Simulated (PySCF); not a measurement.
## Fe(N2)(CO)4, C4FeN2O4

Geometry:
| atom | x (Å) | y (Å) | z (Å) |
| --- | --- | --- | --- |
| Fe1 | -0.001 | 0.000 | 0.065 |
| N2 | 0.003 | -0.009 | 1.790 |
| N3 | 0.007 | -0.011 | 2.902 |
| C4 | -0.006 | 0.009 | -1.704 |
| O5 | -0.010 | 0.014 | -2.846 |
| C6 | 1.815 | 0.013 | 0.008 |
| O7 | 2.954 | 0.021 | -0.076 |
| C8 | -0.920 | 1.566 | 0.019 |
| O9 | -1.494 | 2.550 | -0.061 |
| C10 | -0.895 | -1.581 | -0.001 |
| O11 | -1.454 | -2.572 | -0.096 |

The calculation used PySCF, GIAO OPBE/def2-SVP (def2-TZVP on Fe) magnetisability, rotational g tensor and spin-rotation constants, non-relativistic, gas phase. Geometry: GFN2-xTB.

(1) Give the nuclear spin-rotation constants along the inertial axes (H = +C I·J) beside the isotropic shieldings.

Results:

(1) Rotational constants 0.9400, 0.8478, 0.8464 GHz. A star marks the isotopologue with that one atom substituted, in its own axes.
| atom | isotope | Caa (kHz) | Cbb (kHz) | Ccc (kHz) | mean (kHz) | σ (ppm) |
| --- | --- | --- | --- | --- | --- | --- |
| N2 | 14N | 0.020 | 0.191 | 0.190 | 0.134 | -33.9 |
| N3 | 14N | 0.057 | 0.214 | 0.214 | 0.162 | -104.2 |
| Fe1 | 57Fe* | 0.734 | 0.681 | 0.680 | 0.698 | -1983.9 |
| C4 | 13C* | 0.097 | 0.484 | 0.483 | 0.355 | -13.0 |
| O5 | 17O* | -0.114 | -0.418 | -0.417 | -0.317 | -58.4 |

Where two moments of inertia are equal or nearly so, the constants along those axes are given as their average.
For the geometry as given, no vibrational averaging.

Run time: the PySCF run behind this (11 atoms in its input) needed 1.9 min of wall time on one thread of Intel Xeon 6975P-C, with a peak memory of 1.1 GiB. The host was shared with other jobs, which can slow a run.
